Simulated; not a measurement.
Molecular dynamics of ClF2HSi

Input file:

```yaml
crystal:
  periodic: [false, false, false]
  atoms:
    - { symbol: Si, position_ang: [0.006229, 0.030179, -0.020244] }
    - { symbol: F, position_ang: [-0.020861, 0.014449, 1.599004] }
    - { symbol: H, position_ang: [1.409444, -0.000314, -0.497494] }
    - { symbol: Cl, position_ang: [-0.995126, 1.688355, -0.681651] }
    - { symbol: F, position_ang: [-0.774987, -1.291969, -0.534616] }
basis:
  gaussian: { orbitals: def2-SVP }
hamiltonian:
  xc: pbe
md:
  timestep: 4.0
  n_steps: 40
  ensemble: nvt_langevin
  temperature: 400.0
  initial_velocities: maxwell_boltzmann
  seed: 340196
  friction: 0.05
```

Run as:

```bash
$ dft run input.yaml --threads 1 --pin off --max-ram 2048MiB --backend cpu --events-out ev --progress --plain --runs-dir out
```

It starts from a relaxed structure.

Output, in part (step lines, the closing report, with atoms numbered from 0):

```
md step     0: t =     0.00 fs  T =   320.0 K  F+E_penalty+E_count = -25829.68326135 eV  E_kin = 0.206816 eV  (24 SCF iters)
md step     1: t =     4.00 fs  T =   348.1 K  F+E_penalty+E_count = -25829.61987864 eV  E_kin = 0.225005 eV  (26 SCF iters)
md step     2: t =     8.00 fs  T =   439.0 K  F+E_penalty+E_count = -25829.62568130 eV  E_kin = 0.283756 eV  (26 SCF iters)
md step     3: t =    12.00 fs  T =   374.9 K  F+E_penalty+E_count = -25829.59251335 eV  E_kin = 0.242301 eV  (28 SCF iters)
md step     4: t =    16.00 fs  T =   429.2 K  F+E_penalty+E_count = -25829.56584519 eV  E_kin = 0.277405 eV  (27 SCF iters)
md step     5: t =    20.00 fs  T =   459.0 K  F+E_penalty+E_count = -25829.59578051 eV  E_kin = 0.296681 eV  (27 SCF iters)
md step     6: t =    24.00 fs  T =   474.3 K  F+E_penalty+E_count = -25829.56219446 eV  E_kin = 0.306531 eV  (26 SCF iters)
md step     7: t =    28.00 fs  T =   306.3 K  F+E_penalty+E_count = -25829.50831547 eV  E_kin = 0.197938 eV  (27 SCF iters)
md step     8: t =    32.00 fs  T =   352.3 K  F+E_penalty+E_count = -25829.52896410 eV  E_kin = 0.227665 eV  (27 SCF iters)
md step     9: t =    36.00 fs  T =   302.3 K  F+E_penalty+E_count = -25829.47640905 eV  E_kin = 0.195364 eV  (25 SCF iters)
md step    10: t =    40.00 fs  T =   197.2 K  F+E_penalty+E_count = -25829.53603967 eV  E_kin = 0.127420 eV  (27 SCF iters)
md step    11: t =    44.00 fs  T =   167.0 K  F+E_penalty+E_count = -25829.55915123 eV  E_kin = 0.107955 eV  (28 SCF iters)
md step    12: t =    48.00 fs  T =   352.4 K  F+E_penalty+E_count = -25829.53273675 eV  E_kin = 0.227763 eV  (27 SCF iters)
md step    13: t =    52.00 fs  T =   259.2 K  F+E_penalty+E_count = -25829.48792748 eV  E_kin = 0.167546 eV  (26 SCF iters)
md step    14: t =    56.00 fs  T =   191.2 K  F+E_penalty+E_count = -25829.46700662 eV  E_kin = 0.123541 eV  (27 SCF iters)
md step    15: t =    60.00 fs  T =   483.7 K  F+E_penalty+E_count = -25829.50615693 eV  E_kin = 0.312624 eV  (27 SCF iters)
md step    16: t =    64.00 fs  T =   510.7 K  F+E_penalty+E_count = -25829.58422050 eV  E_kin = 0.330068 eV  (27 SCF iters)
md step    17: t =    68.00 fs  T =   478.2 K  F+E_penalty+E_count = -25829.60773651 eV  E_kin = 0.309047 eV  (27 SCF iters)
md step    18: t =    72.00 fs  T =   312.8 K  F+E_penalty+E_count = -25829.53584301 eV  E_kin = 0.202180 eV  (25 SCF iters)
md step    19: t =    76.00 fs  T =   428.9 K  F+E_penalty+E_count = -25829.46241165 eV  E_kin = 0.277166 eV  (28 SCF iters)
md step    20: t =    80.00 fs  T =   270.6 K  F+E_penalty+E_count = -25829.48585754 eV  E_kin = 0.174889 eV  (26 SCF iters)
md step    21: t =    84.00 fs  T =   219.0 K  F+E_penalty+E_count = -25829.51706297 eV  E_kin = 0.141535 eV  (25 SCF iters)
md step    22: t =    88.00 fs  T =   230.2 K  F+E_penalty+E_count = -25829.58039217 eV  E_kin = 0.148768 eV  (27 SCF iters)
md step    23: t =    92.00 fs  T =   312.6 K  F+E_penalty+E_count = -25829.58735071 eV  E_kin = 0.202035 eV  (27 SCF iters)
md step    24: t =    96.00 fs  T =   361.2 K  F+E_penalty+E_count = -25829.50750939 eV  E_kin = 0.233458 eV  (26 SCF iters)
md step    25: t =   100.00 fs  T =   233.7 K  F+E_penalty+E_count = -25829.52294485 eV  E_kin = 0.151018 eV  (27 SCF iters)
md step    26: t =   104.00 fs  T =   292.2 K  F+E_penalty+E_count = -25829.54762210 eV  E_kin = 0.188863 eV  (27 SCF iters)
md step    27: t =   108.00 fs  T =   315.1 K  F+E_penalty+E_count = -25829.55810309 eV  E_kin = 0.203659 eV  (25 SCF iters)
md step    28: t =   112.00 fs  T =   453.6 K  F+E_penalty+E_count = -25829.56047905 eV  E_kin = 0.293130 eV  (27 SCF iters)
md step    29: t =   116.00 fs  T =   475.6 K  F+E_penalty+E_count = -25829.59809092 eV  E_kin = 0.307354 eV  (25 SCF iters)
md step    30: t =   120.00 fs  T =   416.7 K  F+E_penalty+E_count = -25829.53431758 eV  E_kin = 0.269344 eV  (28 SCF iters)
md step    31: t =   124.00 fs  T =   287.0 K  F+E_penalty+E_count = -25829.51718911 eV  E_kin = 0.185469 eV  (27 SCF iters)
md step    32: t =   128.00 fs  T =   333.4 K  F+E_penalty+E_count = -25829.46379309 eV  E_kin = 0.215483 eV  (24 SCF iters)
md step    33: t =   132.00 fs  T =   288.9 K  F+E_penalty+E_count = -25829.48796054 eV  E_kin = 0.186697 eV  (26 SCF iters)
md step    34: t =   136.00 fs  T =   308.1 K  F+E_penalty+E_count = -25829.48597096 eV  E_kin = 0.199130 eV  (27 SCF iters)
md step    35: t =   140.00 fs  T =   441.4 K  F+E_penalty+E_count = -25829.60574442 eV  E_kin = 0.285260 eV  (27 SCF iters)
md step    36: t =   144.00 fs  T =   546.2 K  F+E_penalty+E_count = -25829.60221570 eV  E_kin = 0.353031 eV  (27 SCF iters)
md step    37: t =   148.00 fs  T =   469.8 K  F+E_penalty+E_count = -25829.59037743 eV  E_kin = 0.303662 eV  (25 SCF iters)
md step    38: t =   152.00 fs  T =   459.3 K  F+E_penalty+E_count = -25829.58249126 eV  E_kin = 0.296842 eV  (26 SCF iters)
md step    39: t =   156.00 fs  T =   487.8 K  F+E_penalty+E_count = -25829.54514685 eV  E_kin = 0.315248 eV  (28 SCF iters)
md step    40: t =   160.00 fs  T =   424.4 K  F+E_penalty+E_count = -25829.48583447 eV  E_kin = 0.274292 eV  (25 SCF iters)
Total energy: -25829.48585883 eV, -949.2160974578 hartree
Atom 0 at     0.040423     0.215804    -0.064083 Å, force     0.992505    -2.684029     1.428480 eV/Å
Atom 1 at     0.272204     0.222896     1.579998 Å, force     0.048812     0.019475    -1.158820 eV/Å
Atom 2 at     1.349485     0.209660    -0.833283 Å, force    -0.485258    -0.244510     0.389546 eV/Å
Atom 3 at    -0.942975     1.834996    -0.537926 Å, force    -1.276011     1.741325    -0.596151 eV/Å
Atom 4 at    -0.845693    -1.173109    -0.306689 Å, force     0.719952     1.167738    -0.063055 eV/Å
Dipole moment:     0.158217     0.167599    -0.241093 e Å
```

The run went to its last step. A step of 4 fs is long for free X–H stretches (periods near 10 fs) and can bias their spread and the temperature. A run of 0.16 ps of so small a system gives no equilibrium averages.

The same pairs are bonded in the first frame and the last. Pairs count as bonded within 1.25 times the sum of covalent radii (0.12 Å more for H–H).

Last frame:

```xyz
5
Properties=species:S:1:pos:R:3
Si 0.040 0.216 -0.064
F 0.272 0.223 1.580
H 1.349 0.210 -0.833
Cl -0.943 1.835 -0.538
F -0.846 -1.173 -0.307
```

Time of the run: 26 s on 1 thread of AMD EPYC 9R45 96-Core Processor (Zen 5) (shared host), peak memory 0.12 GiB.
